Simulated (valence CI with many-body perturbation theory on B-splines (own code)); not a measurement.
Ts66+: calculated level list

Computed by configuration interaction combined with many-body perturbation theory (CI+MBPT): five valence electrons over a frozen Dirac-Fock core [Kr] 4d10, radial functions for each j: 7 s, 7 p, 7 d, 7 f, 4 g, 2 h, with the one-electron correlation potential Σ1 (screened to all orders), the two-electron term Σ2, the three-electron term Σ3, Breit, model QED; selected single and double excitations, second order for the rest, scaled by the run's own slope (own B-spline code, finite nucleus).

No measured spectrum was set against this ion. As an estimate, large intervals hold to a few tenths of a per cent, small ones and those within an open d or f shell to about a per cent. Among the levels kept, up to 980 cm⁻¹ of a level comes from second order outside the variational space, and about a tenth of that is noise between levels of different J, which matters for small intervals. Only levels of the ground parity were solved; by the run's estimate the other parity begins above the list, which can be wrong where configurations are misplaced. The start configuration was taken from a lighter ion of the sequence.

Levels 91 to 135 of 191, with energies above the lowest level, (4f5/2^5) J=5/2. "Leading %" is the weight of the configuration and term that name the level; weights of strongly mixed levels are sums over their largest components and can fall short. In the jj column 3d3/2^4 stands for four electrons in 3d with j = 3/2.

```
No.  Configuration  Term     J  E (eV)  Leading %               Leading jj  Second component
 91            4f⁵   ⁴K°  11/2  168.79         23   4f5/2^2 4f7/2^3 (98 %)      22 % 4f⁵ ⁴G°
 92            4f⁵   ²O°  23/2  170.15        100  4f5/2^2 4f7/2^3 (100 %)                  
 93            4f⁵   ⁴H°   7/2  170.41         29   4f5/2^2 4f7/2^3 (97 %)      24 % 4f⁵ ⁴F°
 94            4f⁵   ²H°  11/2  170.99         38   4f5/2^2 4f7/2^3 (98 %)      26 % 4f⁵ ⁴I°
 95            4f⁵   ⁶P°   3/2  171.20         33   4f5/2^2 4f7/2^3 (98 %)      24 % 4f⁵ ²D°
 96            4f⁵   ²L°  15/2  171.47         40   4f5/2^2 4f7/2^3 (99 %)      38 % 4f⁵ ⁴I°
 97            4f⁵   ⁴F°   5/2  171.47         23   4f5/2^2 4f7/2^3 (98 %)      22 % 4f⁵ ⁴G°
 98            4f⁵   ⁴F°   9/2  172.42         32   4f5/2^2 4f7/2^3 (97 %)      26 % 4f⁵ ²H°
 99            4f⁵   ⁴I°  13/2  173.48         50   4f5/2^2 4f7/2^3 (98 %)      23 % 4f⁵ ²I°
100            4f⁵   ²F°   7/2  174.16         36   4f5/2^2 4f7/2^3 (98 %)      21 % 4f⁵ ⁴G°
101            4f⁵   ⁴F°   5/2  174.91         21   4f5/2^2 4f7/2^3 (96 %)      19 % 4f⁵ ⁴G°
102            4f⁵   ²L°  17/2  175.26         83   4f5/2^2 4f7/2^3 (98 %)       7 % 4f⁵ ⁴L°
103            4f⁵   ⁴I°   9/2  175.43         32   4f5/2^2 4f7/2^3 (96 %)      15 % 4f⁵ ²H°
104            4f⁵   ²G°   7/2  175.60         44   4f5/2^2 4f7/2^3 (97 %)      22 % 4f⁵ ⁴F°
105            4f⁵   ²H°  11/2  175.85         29   4f5/2^2 4f7/2^3 (97 %)      20 % 4f⁵ ²I°
106            4f⁵   ⁴F°   3/2  176.03         32   4f5/2^2 4f7/2^3 (98 %)      29 % 4f⁵ ²P°
107            4f⁵   ⁴H°  13/2  176.14         45   4f5/2^2 4f7/2^3 (98 %)      24 % 4f⁵ ⁴K°
108            4f⁵   ²I°  11/2  176.46         46   4f5/2^2 4f7/2^3 (99 %)      19 % 4f⁵ ²H°
109            4f⁵   ²K°  15/2  177.95         49   4f5/2^2 4f7/2^3 (98 %)      31 % 4f⁵ ⁴K°
110            4f⁵   ⁴G°   9/2  178.87         31   4f5/2^2 4f7/2^3 (96 %)      19 % 4f⁵ ²G°
111            4f⁵   ⁴G°   7/2  179.99         32   4f5/2^2 4f7/2^3 (97 %)      29 % 4f⁵ ⁴D°
112            4f⁵   ²F°   5/2  181.02         52   4f5/2^2 4f7/2^3 (96 %)      27 % 4f⁵ ²D°
113            4f⁵   ²I°  13/2  181.30         28   4f5/2^2 4f7/2^3 (98 %)      24 % 4f⁵ ²K°
114            4f⁵   ²M°  17/2  181.97         50   4f5/2^2 4f7/2^3 (99 %)      45 % 4f⁵ ⁴K°
115            4f⁵   ²I°  11/2  182.01         40   4f5/2^2 4f7/2^3 (97 %)      24 % 4f⁵ ⁴H°
116            4f⁵   ⁴H°   7/2  182.15         26   4f5/2^2 4f7/2^3 (96 %)      18 % 4f⁵ ⁶P°
117            4f⁵   ²H°   9/2  182.31         53   4f5/2^2 4f7/2^3 (96 %)      17 % 4f⁵ ⁴G°
118            4f⁵   ²K°  13/2  183.38         38   4f5/2^2 4f7/2^3 (98 %)      35 % 4f⁵ ²I°
119            4f⁵   ²M°  19/2  184.21         93   4f5/2^2 4f7/2^3 (99 %)       5 % 4f⁵ ²N°
120            4f⁵   ²P°   1/2  184.46         56   4f5/2^2 4f7/2^3 (99 %)      29 % 4f⁵ ⁴P°
121            4f⁵   ²F°   5/2  184.85         44   4f5/2^2 4f7/2^3 (92 %)      13 % 4f⁵ ⁴G°
122            4f⁵   ²K°  15/2  185.38         71   4f5/2^2 4f7/2^3 (98 %)      22 % 4f⁵ ⁴K°
123            4f⁵   ⁴H°  11/2  187.20         35   4f5/2^2 4f7/2^3 (98 %)      33 % 4f⁵ ²H°
124            4f⁵   ⁴F°   3/2  187.54         50   4f5/2^2 4f7/2^3 (99 %)      30 % 4f⁵ ⁴D°
125            4f⁵   ⁴F°   9/2  187.61         34   4f5/2^2 4f7/2^3 (98 %)      30 % 4f⁵ ⁴H°
126            4f⁵   ²H°   9/2  188.50         34   4f5/2^2 4f7/2^3 (94 %)      25 % 4f⁵ ²G°
127            4f⁵   ²P°   1/2  189.72         46   4f5/2^2 4f7/2^3 (95 %)      37 % 4f⁵ ⁴D°
128            4f⁵   ²D°   3/2  190.13         55   4f5/2^2 4f7/2^3 (93 %)      19 % 4f⁵ ⁴D°
129            4f⁵   ²G°   7/2  190.97         42   4f5/2^2 4f7/2^3 (95 %)      39 % 4f⁵ ²F°
130            4f⁵   ⁴I°  11/2  191.69         52   4f5/2^2 4f7/2^3 (98 %)      24 % 4f⁵ ²H°
131            4f⁵   ⁴D°   5/2  192.32         32   4f5/2^2 4f7/2^3 (95 %)      22 % 4f⁵ ⁴F°
132            4f⁵   ²I°  13/2  192.49         47   4f5/2^2 4f7/2^3 (99 %)      43 % 4f⁵ ²K°
133            4f⁵   ⁴I°  15/2  192.70         48   4f5/2^2 4f7/2^3 (98 %)      46 % 4f⁵ ²L°
134            4f⁵   ²G°   7/2  194.41         41   4f5/2^2 4f7/2^3 (98 %)      20 % 4f⁵ ⁴F°
135            4f⁵   ²H°   9/2  195.08         41   4f5/2^2 4f7/2^3 (98 %)      22 % 4f⁵ ⁴F°
```

Where two levels of one J and parity lie close, their mixing, g and order are uncertain.

Cost: the calculation behind this took 4.1 min (wall time) on one thread of Intel Xeon at 2.3 GHz. The host was shared with other jobs.
